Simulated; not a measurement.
Values are calculated unless marked as measured or tabulated.
Minus the highest occupied eigenvalue as an estimate of the ionisation energy, Pu60+ to Pu79+. The LB94 potential has the -1/r tail that LDA and GGA lack but no energy functional. Level of theory: Dirac Kohn-Sham, LB94 model potential, spin-unpolarised, spherical densities, finite nucleus; open shells fill j = l - 1/2 first; Fermi nuclear charge, rms radius 5.8948 fm (a radial shooting solver on a logarithmic mesh with Libxc functionals).

species,configuration,HOMO,-e(HOMO) (eV),<r> (bohr),"IE, NIST (eV)",kind
Pu60+,[Ar] 3d10 4s2 4p4,4p3/2,4000.1,0.299,3993,theory
Pu61+,[Ar] 3d10 4s2 4p3,4p3/2,4079.5,0.298,4068,theory
Pu62+,[Ar] 3d10 4s2 4p2,4p1/2,4522.8,0.272,4496,theory
Pu63+,[Ar] 3d10 4s2 4p1,4p1/2,4610.3,0.270,4585,theory
Pu64+,[Ar] 3d10 4s2,4s1/2,4844.5,0.275,4807,theory
Pu65+,[Ar] 3d10 4s1,4s1/2,4931.9,0.274,4890,theory
Pu66+,[Ar] 3d10,3d5/2,7798.7,0.132,7830,theory
Pu67+,[Ar] 3d9,3d5/2,7974.5,0.131,7990,theory
Pu68+,[Ar] 3d8,3d5/2,8151.7,0.131,8170,theory
Pu69+,[Ar] 3d7,3d5/2,8330.5,0.130,8360,theory
Pu70+,[Ar] 3d6,3d5/2,8510.7,0.129,8540,theory
Pu71+,[Ar] 3d5,3d5/2,8692.3,0.128,8710,theory
Pu72+,[Ar] 3d4,3d3/2,9109.3,0.123,9130,theory
Pu73+,[Ar] 3d3,3d3/2,9300.6,0.122,9310,theory
Pu74+,[Ar] 3d2,3d3/2,9493.4,0.121,9520,theory
Pu75+,[Ar] 3d1,3d3/2,9687.6,0.121,9700,theory
Pu76+,[Ar],3p3/2,10231.8,0.141,10230,theory
Pu77+,[Ne] 3s2 3p5,3p3/2,10399.5,0.141,10390,theory
Pu78+,[Ne] 3s2 3p4,3p3/2,10568.2,0.140,10570,theory
Pu79+,[Ne] 3s2 3p3,3p3/2,10737.9,0.140,10730,theory

Reference values: NIST Atomic Spectra Database (exp. = measured, semi-emp. = semi-empirical, theory = theoretical value adopted there). Spin polarisation and multiplet splitting are left out.

Beside tabulated values, note that spin-unpolarised runs miss the spin-polarisation part of the exchange energy of open shells.

Cost: 20 timed runs behind this needed 0.06 to 0.1 s of wall time each (median 0.07 s), on one thread (processor not recorded).
